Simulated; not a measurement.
The mendelevium ion Md88+, 13 electrons, occupied as [Ne] 3s2 3p1.

Method: scalar-relativistic Kohn-Sham, LDA (Slater exchange, VWN5 correlation), spin-polarised, spherical densities, finite nucleus; open shells are filled with parallel spins first (spin-orbit coupling, left out, can overturn this in heavy ions); Fermi nuclear charge, rms radius 5.89 fm (estimated from 0.836 A^(1/3) + 0.57 fm); computed with a radial shooting solver on a logarithmic mesh with Libxc functionals.

Energy parts (eV):
| part | energy |
|---|---|
| total | -657734.94 |
| kinetic | 865912.70 |
| electron-nucleus | -1559738.10 |
| Hartree | 41925.66 |
| exchange-correlation | -5835.20 |

Orbitals (lengths in bohr, moments of r in powers of bohr; <r^-3> diverges for s and p1/2):
1s up: occ. 1; eigenvalue (eV) -155345.6; <r^4> 1.169e-07; <r^2> 0.0001987
1s down: occ. 1; eigenvalue (eV) -155339.1; <r^4> 1.169e-07; <r^2> 0.0001987
2s up: occ. 1; eigenvalue (eV) -37181.29; <r^4> 0.00001453; <r^2> 0.002873
2s down: occ. 1; eigenvalue (eV) -37175.63; <r^4> 0.00001452; <r^2> 0.002872
2p up: occ. 3; eigenvalue (eV) -31543.60; <r^4> 0.00001435; <r^2> 0.002689; <r^-3> 73320
2p down: occ. 3; eigenvalue (eV) -31536.60; <r^4> 0.00001434; <r^2> 0.002688; <r^-3> 73320
3s up: occ. 1; eigenvalue (eV) -15031.62; <r^4> 0.0004034; <r^2> 0.01652
3s down: occ. 1; eigenvalue (eV) -15010.19; <r^4> 0.0004036; <r^2> 0.01652
3p up: occ. 1; eigenvalue (eV) -13416.28; <r^4> 0.0004742; <r^2> 0.01766; <r^-3> 21960
3p down: occ. 0; eigenvalue (eV) -13394.99; <r^4> 0.0004747; <r^2> 0.01767; <r^-3> 21960
3d up: occ. 0; eigenvalue (eV) -12473.50; <r^4> 0.0003245; <r^2> 0.01405; <r^-3> 2301
3d down: occ. 0; eigenvalue (eV) -12455.08; <r^4> 0.0003244; <r^2> 0.01404; <r^-3> 2305
4s up: occ. 0; eigenvalue (eV) -7977.545; <r^4> 0.004528; <r^2> 0.05729
4s down: occ. 0; eigenvalue (eV) -7967.744; <r^4> 0.004543; <r^2> 0.05739

The highest occupied level is 3p up at -13416.3 eV. The spin density at the nucleus is -427.0 e/bohr^3 (1s -358.0, 2s -36.7, 3s -32.2). For comparison, the ionisation energy in NIST's Atomic Spectra Database is 14800 eV (theoretical). In exact Kohn-Sham theory the highest level is minus the ionisation energy, but local and semilocal functionals leave it too shallow, through self-interaction and a potential that decays too fast; potentials with the right tail come closer. Spin moment in Bohr magnetons: 1. The density falls to 0.001 e/bohr^3 at r = 0.38 bohr. Summed over all electrons, <r^2> = 0.07297 bohr^2, which gives a Langevin (diamagnetic) susceptibility term of -0.0578 x 10^-6 cm^3/mol. The electron density at the nucleus is 1.484e+07 e/bohr^3 (large components only).

The calculation behind this took 0.12 s of wall time on one thread (processor not recorded).
